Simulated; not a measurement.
Basis sets compared for fac-La(sacac)3 (C15H21LaO3S3). Charge 0, multiplicity 1. Geometry PBE-D4/def2-SVP. The program on 2 threads of AMD EPYC 7R13 on a shared host and a share (18 GiB) of an NVIDIA H100 80GB HBM3; times are rough, and most runs start from earlier orbitals.

| atom | x (Å) | y (Å) | z (Å) |
| --- | --- | --- | --- |
| La1 | 0.1359 | 0.1020 | 0.0262 |
| S2 | -1.7264 | -0.3190 | -2.2176 |
| C3 | -1.7270 | 0.9426 | -3.3761 |
| C4 | -2.7780 | 0.7869 | -4.4549 |
| C5 | -0.8926 | 2.0733 | -3.4567 |
| C6 | 0.1790 | 2.4547 | -2.6122 |
| C7 | 0.9751 | 3.6966 | -2.9431 |
| O8 | 0.5473 | 1.8120 | -1.5680 |
| H9 | -2.6950 | 1.5639 | -5.2401 |
| H10 | -2.7028 | -0.2147 | -4.9239 |
| H11 | -3.7908 | 0.8419 | -4.0046 |
| H12 | -1.0778 | 2.7448 | -4.3093 |
| H13 | 0.5980 | 4.2287 | -3.8356 |
| H14 | 2.0364 | 3.4163 | -3.1087 |
| H15 | 0.9632 | 4.3843 | -2.0726 |
| S16 | -0.3233 | -2.8080 | 0.0571 |
| C17 | 1.0990 | -3.7459 | -0.1202 |
| C18 | 0.8445 | -5.2339 | -0.2366 |
| C19 | 2.4408 | -3.3230 | -0.1621 |
| C20 | 2.9683 | -2.0129 | -0.0498 |
| C21 | 4.4671 | -1.8156 | -0.0669 |
| O22 | 2.2627 | -0.9522 | 0.0768 |
| H23 | 1.7829 | -5.8224 | -0.2539 |
| H24 | 0.2106 | -5.5832 | 0.6030 |
| H25 | 0.2734 | -5.4466 | -1.1641 |
| H26 | 3.1910 | -4.1214 | -0.2707 |
| H27 | 5.0277 | -2.7592 | -0.1985 |
| H28 | 4.7828 | -1.3341 | 0.8821 |
| H29 | 4.7362 | -1.1121 | -0.8815 |
| S30 | -2.4798 | -0.1632 | 1.3521 |
| C31 | -2.5393 | 0.5024 | 2.9292 |
| C32 | -3.8436 | 0.2487 | 3.6555 |
| C33 | -1.5599 | 1.2432 | 3.6168 |
| C34 | -0.2749 | 1.6479 | 3.1787 |
| C35 | 0.5833 | 2.4963 | 4.0892 |
| O36 | 0.2320 | 1.3547 | 2.0401 |
| H37 | -3.8930 | 0.7737 | 4.6296 |
| H38 | -4.7016 | 0.5629 | 3.0277 |
| H39 | -3.9710 | -0.8398 | 3.8307 |
| H40 | -1.8365 | 1.5797 | 4.6279 |
| H41 | 0.1046 | 2.7096 | 5.0624 |
| H42 | 0.8185 | 3.4547 | 3.5811 |
| H43 | 1.5530 | 1.9854 | 4.2617 |

In the def2 sets La takes a core potential; there is no spin–orbit coupling. Single mean-field runs in def2-SVP, def2-TZVP are fitted with def2-universal-jkfit.

```json
{"level": "PBE-D4/def2-SVP", "functions": "443", "energy (Eh)": "-2033.9431", "HOMO (eV)": "-5.05", "LUMO (eV)": "-2.68", "wall time": "4.5 s"}
{"level": "PBE0-D4/def2-SVP", "functions": "443", "energy (Eh)": "-2034.0730", "HOMO (eV)": "-5.97", "LUMO (eV)": "-1.95", "wall time": "5 s"}
```

Task: Estimate the rows for PBE-D4/def2-TZVP (with forces), PBE0-D4/def2-TZVP.

Result: 
```
                         level  functions  energy (Eh)  HOMO (eV)  LUMO (eV)  wall time
PBE-D4/def2-TZVP (with forces)        835   -2035.2267      -5.15      -2.78        8 s
             PBE0-D4/def2-TZVP        835   -2035.3423      -6.04      -2.01      5.5 s
```
